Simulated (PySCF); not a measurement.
## Static response to an electric field

Species: C7H6O2.
Structure used (GFN2-xTB), in Å, numbered top down from 1:
```xyz
15
C7H6O2 angstrom
C     -0.0087    1.9779    0.2694
C     -0.4549    0.7278    0.1204
C     -1.8556    0.3153    0.1306
C     -1.9174   -1.0194   -0.0493
C     -0.5774   -1.5337   -0.1839
C      0.3139   -0.5088   -0.0857
C      1.7561   -0.6874   -0.1796
O      2.2993   -1.7541   -0.3520
O      2.4756    0.4483   -0.0584
H     -0.6957    2.7962    0.4138
H      1.0411    2.2111    0.2510
H     -2.6739    0.9983    0.2633
H     -2.8025   -1.6278   -0.0911
H     -0.3221   -2.5663   -0.3376
H      3.4177    0.2306   -0.1329
```

Level: PBE0/def2-SVPD (PySCF), static field, nuclei fixed, core orbitals frozen in the response. The polarisability tensor in these axes (au):

```
x   110.04   4.58  -2.21
y     4.58 111.61   8.11
z    -2.21   8.11  52.01
```

Q: What are the eigenvalues, a third of the trace, and Δα (Δα² = ½Σ(αi − αj)² over the three pairs)?

A: Principal values 50.80, 107.00 and 115.86 au; mean 91.22 au = 13.52 Å³ = 15.04 × 10⁻⁴⁰ C²·m²/J; Δα = 61.12 au (67 % of the mean).

Q: What is the dipole moment, and where does it point?

A: (-1.45, 2.40, 0.40) D, 2.83 D in size, pointing from the negative to the positive side. Measured along this direction, the outermost atoms are O8 at the negative end and H10 at the positive end.

Q: Directions of the eigenvectors, and the extent of the frame along each?

A: Largest value along (0.60, 0.80, 0.08), where the nuclei span 5.39 Å; middle along (0.80, -0.59, -0.12), 5.67 Å; least along (0.05, -0.14, 0.99), 0.00 Å. The strongest response doesn't lie along the longest of the three spans.

Q: In a dilute gas of rigid molecules at 298 K, how does the orientational term μ²/3kT compare with the electronic polarisability?

A: In Gaussian units μ²/3kT = 64.87 Å³ against 13.52 Å³, a ratio of 4.80; the Debye molar polarisation (4π/3)N_A(α + μ²/3kT) is 197.7 cm³/mol, leaving out the vibrational part.

Q: Molar refractivity from α?

A: Lorentz–Lorenz: R = (4π/3)N_A α = 2.5225 cm³/(mol·Å³) × 13.52 Å³ = 34.1 cm³/mol, in the limit of long wavelengths.

Q: Refractivity n − 1 of an ideal gas of it at 350 K and 1 atm, from the electronic α?

A: N = p/kT = 2.0968 × 10¹⁹ cm⁻³, so n − 1 = 2π × N × 13.52 × 10⁻²⁴ cm³ = 1781 × 10⁻⁶ at long wavelengths, for an ideal gas.

Isolated species at its GFN2-xTB geometry (one conformer only).

The TDDFT PBE0/def2-SVPD run behind this (15 atoms in its input) needed 63 s on one thread of Intel Xeon at 2.7 GHz, with a peak memory of 0.92 GiB. The host was shared with other jobs.
